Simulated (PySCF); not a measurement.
MP2, SCS-MP2 and SOS-MP2 from spin components

System: H8N3Si3, charge -1, singlet, geometry from GFN2-xTB (a state made from the parent by changing its charge). Level: MP2/def2-SVP in PySCF. Sums are taken with unrounded values, so a last digit can differ.

PySCF was given this input:
```python
from pyscf import gto, scf, mp

mol = gto.Mole()
mol.atom = '''
    N     0.971289    1.389937   -0.173204
    Si    1.753300   -0.086774   -0.171831
    N     0.662486   -1.480362   -0.156131
    Si   -0.991624   -1.349632    0.244205
    N    -1.684189    0.155273   -0.178318
    Si   -0.663631    1.570861    0.145136
    H     2.687075   -0.346388    0.975684
    H     2.575725   -0.340184   -1.392316
    H     1.100624   -2.375939   -0.020102
    H    -1.721168   -2.425275   -0.480930
    H    -1.251084   -1.520690    1.695056
    H    -2.053961    0.173965   -1.114945
    H    -1.289599    2.623588   -0.701353
    H    -1.067353    1.874601    1.547346
'''
mol.basis = 'def2-svp'
mol.charge = -1
mol.spin = 0
mol.verbose = 4
mol.build()

mf = scf.RHF(mol)
mf.kernel()

pt = mp.MP2(mf)
pt.kernel()
print('E(MP2) = %.10f' % pt.e_tot)
```

It gave an SCF energy of -1034.552385 Eh, a same-spin correlation energy of -0.200285 Eh and an opposite-spin one of -0.635733 Eh.

**Question.** Work out the MP2, SCS-MP2 (6/5 and 1/3) and SOS-MP2 (1.3 and 0) correlation and total energies.

**Answer.** MP2: -0.635733 + (-0.200285) = -0.836018 Eh, total -1035.388403 Eh, as the program printed. SCS-MP2: 1.2 × (-0.635733) + (-0.200285)/3 = -0.829641 Eh, total -1035.382026 Eh. SOS-MP2: 1.3 × (-0.635733) = -0.826452 Eh, total -1035.378837 Eh. Opposite spins carry 76 % of the MP2 correlation; same-spin pairs are already kept apart by exchange.
